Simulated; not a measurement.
Program: an electronic-structure code. Geometries: PBE0-D4/def2-TZVP. ΔE: electronic, gas phase. CCSD(T)/CBS is the MP2 limit (def2-TZVPP, def2-QZVPP) plus CCSD(T) − MP2 in def2-TZVPP, frozen cores. DFT in def2-TZVPP. B3LYP here is the variant with VWN-RPA as its local correlation; programs differ in this. Elements past krypton have def2 core potentials. For I outer-core shells are correlated without core-valence functions, which leaves a few kJ/mol of doubt a bond. Each species was taken in one conformer, which may not be the lowest.

Consider the formal exchange of groups at a B–C bond: `CBCN` + `C=C(Cl)I` → `NCBCl` + `C=C(C)I`.

```tsv
level	ΔE (eV)
B2PLYP	-1.43
B3LYP	-1.39
CCSD(T)/def2-TZVPP	-1.47
HF/def2-QZVPP	-1.51
```

What does CCSD(T)/CBS give? (Best estimate.)

The calculation gave: -1.44 eV. The listed levels differ from it by 0.01, 0.05, -0.03, -0.07 eV.

Largest T1 diagnostic among the species: 0.011.

From PBE to PBE0 (25 % exact exchange), in def2-TZVPP and without D4, ΔE moves by −0.06 eV.

CCSD(T)/CBS has its own doubt, a few kJ/mol and more with outer-core shells, so smaller differences from it don't rank the levels.

Wall-clock times of runs on species here (6 to 12 atoms): PBE0-D4/def2-TZVPP single point (4 runs), 2.2 to 3.6 s each on 2 to 4 threads; PBE0-D4/def2-TZVP vibrational analysis (3 runs), 1.7 to 3.1 min each on 2 threads. They ran on Arm Neoverse V1 or Arm Neoverse V2. The hosts were shared with other jobs. The program was a development build.
